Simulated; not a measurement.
The berkelium ion Bk72+, 25 electrons, occupied as [Ar] 3d7.

Method: scalar-relativistic Kohn-Sham, SCAN, spin-polarised, spherical densities, finite nucleus; open shells are filled with parallel spins first (spin-orbit coupling, left out, can overturn this in heavy ions); meta-GGA in the generalised Kohn-Sham scheme; Fermi nuclear charge, rms radius 5.82 fm (estimated from 0.836 A^(1/3) + 0.57 fm); computed with a radial shooting solver on a logarithmic mesh with Libxc functionals.

Energy parts (eV):
| part | energy |
|---|---|
| total | -724397.04 |
| kinetic | 896719.73 |
| electron-nucleus | -1702175.57 |
| Hartree | 89639.25 |
| exchange-correlation | -8580.45 |

Orbitals (lengths in bohr, moments of r in powers of bohr; <r^-3> diverges for s and p1/2; r(max) is where P^2 peaks):
| orbital | occ. | eigenvalue (eV) | <r^-3> | r(max) | <r> |
|---|---|---|---|---|---|
| 1s up | 1 | -137595.5 | - | 0.007357 | 0.01260 |
| 1s down | 1 | -137594.7 | - | 0.007357 | 0.01260 |
| 2s up | 1 | -30554.84 | - | 0.04434 | 0.05264 |
| 2s down | 1 | -30535.57 | - | 0.04432 | 0.05261 |
| 2p up | 3 | -25876.00 | 60250 | 0.03847 | 0.04974 |
| 2p down | 3 | -25858.12 | 60330 | 0.03845 | 0.04971 |
| 3s up | 1 | -11377.81 | - | 0.1240 | 0.1324 |
| 3s down | 1 | -11347.78 | - | 0.1240 | 0.1325 |
| 3p up | 3 | -10058.79 | 16220 | 0.1271 | 0.1361 |
| 3p down | 3 | -10030.11 | 16160 | 0.1272 | 0.1363 |
| 3d up | 5 | -9098.471 | 1736 | 0.1033 | 0.1229 |
| 3d down | 2 | -9063.836 | 1733 | 0.1033 | 0.1231 |

The highest occupied level is 3d down at -9063.8 eV. Spin moment in Bohr magnetons: 3. The electron density at the nucleus is 1.046e+07 e/bohr^3 (large components only). For comparison, the ionisation energy in NIST's Atomic Spectra Database is 9050 eV (theoretical). In exact Kohn-Sham theory the highest level is minus the ionisation energy, but local and semilocal functionals leave it too shallow, through self-interaction and a potential that decays too fast; potentials with the right tail come closer. The density falls to 0.001 e/bohr^3 at r = 0.47 bohr. Summed over all electrons, <r^2> = 0.3168 bohr^2, which gives a Langevin (diamagnetic) susceptibility term of -0.251 x 10^-6 cm^3/mol. The spin density at the nucleus is -196.4 e/bohr^3 (1s -71.3, 2s -751.2, 3s 626.1).

The calculation behind this needed 0.13 s (wall time) on one thread (processor not recorded).
